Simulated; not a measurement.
Neutral astatine, configuration [Xe] 4f14 5d9.75 6s2 6p5 7s0.25 (fractional occupations, a model configuration).

Method: Dirac Kohn-Sham, Wu-Cohen GGA, spin-unpolarised, spherical densities, finite nucleus; open shells are shared between the two j in proportion to 2j + 1; Fermi nuclear charge, rms radius 5.5391 fm; computed with a radial shooting solver on a logarithmic mesh with Libxc functionals.

Energy parts (eV):
total: -623623.94
kinetic: 735188.23
electron-nucleus: -1585674.74
Hartree: 238128.68
exchange-correlation: -11266.12

Orbitals (lengths in bohr, moments of r in powers of bohr; r(max) is where P^2 peaks):
orbital     occ.  eigenvalue (eV)      <r>      <r^2>    r(max)       <r^4>
1s1/2          2        -95666.25  0.01529  0.0003255  0.009303   2.958e-07
2s1/2          2        -17330.38  0.06360   0.004857   0.05457  0.00004171
2p1/2          2        -16677.26  0.05196   0.003395   0.03964  0.00002434
2p3/2          4        -14077.39  0.06126   0.004571   0.04771  0.00004101
3s1/2          2        -4229.606   0.1653    0.03143    0.1536    0.001497
3p1/2          2        -3931.290   0.1559    0.02844    0.1428    0.001287
3p3/2          4        -3345.246   0.1728    0.03470    0.1590    0.001886
3d3/2          4        -2855.379   0.1498    0.02633    0.1231    0.001222
3d5/2          6        -2732.121   0.1549    0.02801    0.1275    0.001368
4s1/2          2        -997.7383   0.3632     0.1491    0.3440     0.03199
4p1/2          2        -866.4033   0.3633     0.1503    0.3409     0.03332
4p3/2          4        -720.0028   0.3983     0.1803    0.3733     0.04777
4d3/2          4        -506.0816   0.4000     0.1847    0.3632     0.05338
4d5/2          6        -478.7796   0.4110     0.1948    0.3729     0.05927
4f5/2          6        -199.9954   0.4149     0.2044    0.3253     0.07879
4f7/2          8        -193.4993   0.4208     0.2101    0.3297     0.08323
5s1/2          2        -188.1078   0.7889     0.6967    0.7369      0.6909
5p1/2          2        -141.0445   0.8338     0.7823    0.7670      0.8922
5p3/2          4        -111.0850   0.9192     0.9509    0.8414       1.324
5d3/2        3.9         -43.9222    1.098      1.384    0.9485       3.086
5d5/2       5.85         -39.9662    1.135      1.480    0.9763       3.546
6s1/2          2         -20.7290    1.937      4.226     1.706       26.94
6p1/2    1.66667         -10.1147    2.322      6.156     1.959       61.25
6p3/2    3.33333          -6.9481    2.672      8.191     2.225       111.2
7s1/2       0.25          -1.0688    6.933      56.15     5.487        5544

The highest occupied level is 7s1/2 at -1.069 eV. Summed over all electrons, <r^2> = 87.57 bohr^2, which gives a Langevin (diamagnetic) susceptibility term of -69.4 x 10^-6 cm^3/mol. The electron density at the nucleus is 3.501e+06 e/bohr^3. The density falls to 0.001 e/bohr^3 at r = 4.65 bohr.

The run behind this needed 0.14 s of wall time on one thread (processor not recorded).
